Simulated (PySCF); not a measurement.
C3H7O, charge -1, singlet, geometry from GFN2-xTB (a state made from the parent by changing its charge) (in this run its highest filled SCF level lies above zero, so its values depend strongly on the basis, on diffuse functions most of all), with bond 9-3 at 2.0 times its length; PBE0/6-31G in PySCF.

Input for PySCF:
```python
from pyscf import gto, scf, dft

mol = gto.M(
    atom='''
C    -1.12756485   -0.86254640   -0.00779438
C    -0.07437412    0.29509857   -0.23654507
C     1.33993498   -0.41286726   -0.22263065
O    -0.18679928    1.30115493    0.57799842
H    -0.98941245   -1.28728552    0.98628130
H    -1.02648925   -1.65506640   -0.75421189
H    -2.13317199   -0.44792335   -0.06537123
H    -0.22350034    0.57876120   -1.35559147
H     1.71540642   -1.24427330    1.75688663
H     1.39943842   -1.21296341   -0.96542862
H     2.11188314    0.32569888   -0.43497280
''',
    basis='6-31g',
    charge=-1,
    verbose=4,
)

mf = dft.RKS(mol)
mf.xc = 'pbe0'
mf.conv_tol = 1e-11
mf.kernel()
```

It wrote (shortened):

```
PySCF version 2.14.0

[INPUT] verbose = 4
[INPUT] num. atoms = 11
[INPUT] num. electrons = 34
[INPUT] charge = -1
[INPUT] spin (= nelec alpha-beta = 2S) = 0
[INPUT] symmetry False subgroup None
[INPUT] Mole.unit = angstrom
[INPUT] Symbol           X                Y                Z      unit          X                Y                Z       unit  Magmom
[INPUT]  1 C     -1.127564850000  -0.862546400000  -0.007794380000 AA   -2.130788754186  -1.629976465730  -0.014729243511 Bohr   0.0
[INPUT]  2 C     -0.074374120000   0.295098570000  -0.236545070000 AA   -0.140546717556   0.557655477051  -0.447005398416 Bohr   0.0
[INPUT]  3 C      1.339934980000  -0.412867260000  -0.222630650000 AA    2.532110136925  -0.780206047200  -0.420710955434 Bohr   0.0
[INPUT]  4 O     -0.186799280000   1.301154930000   0.577998420000 AA   -0.352999479466   2.458826463328   1.092258714231 Bohr   0.0
[INPUT]  5 H     -0.989412450000  -1.287285520000   0.986281300000 AA   -1.869718554735  -2.432617076918   1.863801538780 Bohr   0.0
[INPUT]  6 H     -1.026489250000  -1.655066400000  -0.754211890000 AA   -1.939783552310  -3.127622213970  -1.425253911991 Bohr   0.0
[INPUT]  7 H     -2.133171990000  -0.447923350000  -0.065371230000 AA   -4.031110837693  -0.846452456298  -0.123533721126 Bohr   0.0
[INPUT]  8 H     -0.223500340000   0.578761200000  -1.355591470000 AA   -0.422354431347   1.093700159525  -2.561696615097 Bohr   0.0
[INPUT]  9 H      1.715406420000  -1.244273300000   1.756886630000 AA    3.241648326121  -2.351335761109   3.320034562610 Bohr   0.0
[INPUT] 10 H      1.399438420000  -1.212963410000  -0.965428620000 AA    2.644555341994  -2.292168644019  -1.824395684617 Bohr   0.0
[INPUT] 11 H      2.111883140000   0.325698880000  -0.434972800000 AA    3.990880741686   0.615481682278  -0.821979463635 Bohr   0.0

nuclear repulsion = 122.850850051459
number of shells = 34
number of NR pGTOs = 116
number of NR cGTOs = 50
basis = 6-31g
ecp = {}

******** <class 'pyscf.dft.rks.RKS'> ********
method = RKS
initial guess = minao
damping factor = 0
level_shift factor = 0
DIIS = <class 'pyscf.scf.diis.CDIIS'>
diis_start_cycle = 1
diis_space = 8
diis_damp = 0
SCF conv_tol = 1e-11
SCF conv_tol_grad = None
SCF max_cycles = 50
direct_scf = True
direct_scf_tol = 1e-13
XC library pyscf.dft.libxc version 7.1.2
    S. Lehtola, C. Steigemann, M. J. T. Oliveira, and M. A. L. Marques,  SoftwareX 7, 1–5 (2018)
XC functionals = pbe0
    C. Adamo and V. Barone,  J. Chem. Phys. 110, 6158 (1999)
    M. Ernzerhof and G. E. Scuseria,  J. Chem. Phys. 110, 5029 (1999)
radial grids:
    Treutler-Ahlrichs [JCP 102, 346 (1995); DOI:10.1063/1.469408] (M4) radial grids

becke partition: Becke, JCP 88, 2547 (1988); DOI:10.1063/1.454033
pruning grids: <function nwchem_prune>
grids dens level: 3
symmetrized grids: False
atomic radii adjust function: <function treutler_atomic_radii_adjust>
small_rho_cutoff = 0
Set gradient conv threshold to 3.16228e-06
Initial guess from minao.
tot grids = 125096
init E= -193.336648857768
  HOMO = -0.259627514712938  LUMO = -0.123315709739044  gap/eV = 3.70923
cycle= 1 E= -193.055788514357  delta_E= 0.281  |g|= 0.979  |ddm|= 2.84
  HOMO = 0.269047715307701  LUMO = 0.290144669749165  gap/eV = 0.57408
cycle= 2 E= -190.074810171147  delta_E= 2.98  |g|=  2.9  |ddm|= 10.2
  HOMO = 0.0183625248969896  LUMO = 0.184233947060362  gap/eV = 4.51359
cycle= 3 E= -193.180250144014  delta_E= -3.11  |g|= 0.574  |ddm|= 9.77
  HOMO = 0.00755409392056361  LUMO = 0.110199735699429  gap/eV = 2.79313
cycle= 4 E= -193.22415079272  delta_E= -0.0439  |g|= 0.391  |ddm|= 1.05
  HOMO = 0.044869952985152  LUMO = 0.107978143791113  gap/eV = 1.71726
cycle= 5 E= -193.278330993617  delta_E= -0.0542  |g|= 0.155  |ddm|= 0.845
  HOMO = 0.0293058907111847  LUMO = 0.118594958249043  gap/eV = 2.42968
cycle= 6 E= -193.289647986487  delta_E= -0.0113  |g|= 0.0215  |ddm|= 0.304
  HOMO = 0.0273378446048842  LUMO = 0.123391414399799  gap/eV = 2.61375
cycle= 7 E= -193.289780281171  delta_E= -0.000132  |g|= 0.00632  |ddm|= 0.0408
  HOMO = 0.0266944292719593  LUMO = 0.122949209307688  gap/eV = 2.61923
cycle= 8 E= -193.289792104268  delta_E= -1.18e-05  |g|= 0.00205  |ddm|= 0.012
  HOMO = 0.0266283466461014  LUMO = 0.123100664679202  gap/eV = 2.62515
cycle= 9 E= -193.289793511219  delta_E= -1.41e-06  |g|= 0.000585  |ddm|= 0.00302
  HOMO = 0.0265292391709122  LUMO = 0.123157739572981  gap/eV = 2.62940
cycle= 10 E= -193.289793662289  delta_E= -1.51e-07  |g|= 0.000258  |ddm|= 0.00168
  HOMO = 0.0265249307912107  LUMO = 0.123149684540586  gap/eV = 2.62929
cycle= 11 E= -193.289793687081  delta_E= -2.48e-08  |g|= 5.05e-05  |ddm|= 0.000598
  HOMO = 0.026515131153022  LUMO = 0.123158453019091  gap/eV = 2.62980
cycle= 12 E= -193.289793691274  delta_E= -4.19e-09  |g|= 1.04e-05  |ddm|= 0.000399
  HOMO = 0.0265147018187473  LUMO = 0.123155726909644  gap/eV = 2.62974
cycle= 13 E= -193.289793691738  delta_E= -4.64e-10  |g|= 5.54e-06  |ddm|= 0.000146
  HOMO = 0.0265141477293208  LUMO = 0.123156860829558  gap/eV = 2.62978
cycle= 14 E= -193.289793691798  delta_E= -6.01e-11  |g|= 2.95e-06  |ddm|= 6.41e-05
  HOMO = 0.0265139353127791  LUMO = 0.1231567413009  gap/eV = 2.62978
cycle= 15 E= -193.2897936918  delta_E= -1.82e-12  |g|= 1.15e-06  |ddm|= 5.96e-06
  HOMO = 0.0265141788763642  LUMO = 0.123156598979421  gap/eV = 2.62977
Extra cycle  E= -193.289793691799  delta_E= 1.02e-12  |g|= 2.45e-06  |ddm|= 5.71e-06
converged SCF energy = -193.289793691799
```
